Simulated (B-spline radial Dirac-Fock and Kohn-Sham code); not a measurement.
# Photoabsorption cross section of Cm⁶⁺ by shell

System: Cm⁶⁺ in the configuration [Rn] 5f4.

Model: the independent-particle Dirac-Slater model, thresholds from Dirac-Fock. Program: a radial B-spline solver.

Computed thresholds (eV): K 128322.3, L1 24626.0, L2 23745.9, L3 19063.9, M1 6440.8, M2 6042.0, M3 4942.1, M4 4322.1, M5 4107.2, N1 1786.3, N2 1603.7, N3 1308.1, N4 1018.8, N5 965.3, N6 582.7, N7 568.7, O1 482.5, O2 406.9, O3 333.6, O4 219.0, O5 207.8, O6 88.10, O7 86.49, P1 137.6, P2 110.6, P3 94.96.

```csv
photon energy (eV),total (b),K (%),L (%),M (%),N (%),O (%),P (%)
129,2.624e+06,–,–,–,–,81.3,18.7
150,1.282e+06,–,–,–,–,68.6,31.4
175,562500,–,–,–,–,47.2,52.8
1020,2.968e+06,–,–,–,88.6,10.6,0.8
1230,2.123e+06,–,–,–,87.8,11.4,0.8
1260,2.028e+06,–,–,–,87.7,11.5,0.8
1330,1.958e+06,–,–,–,88.3,11.0,0.8
1550,1.448e+06,–,–,–,87.6,11.6,0.8
2020,865300,–,–,–,86.8,12.2,0.9
2060,829800,–,–,–,86.7,12.3,0.9
2690,463500,–,–,–,85.4,13.5,1.1
5150,382900,–,–,73.0,22.3,4.3,0.4
6310,243900,–,–,74.0,21.2,4.3,0.5
8810,111600,–,–,74.8,20.2,4.4,0.5
14400,32090,–,–,74.5,20.1,4.7,0.7
15200,27930,–,–,74.5,20.1,4.7,0.7
32100,15390,–,74.0,19.2,5.2,1.3,0.2
34400,12890,–,74.2,19.1,5.2,1.3,0.2
52100,4372,–,74.7,18.7,5.1,1.3,0.3
104000,693.5,–,75.0,18.4,5.0,1.3,0.3
123000,442.1,–,75.0,18.4,5.0,1.3,0.3
```

Run: 11 s of CPU time on 1 thread of Neoverse-N1 (shared host), peak memory 0.43 GiB.
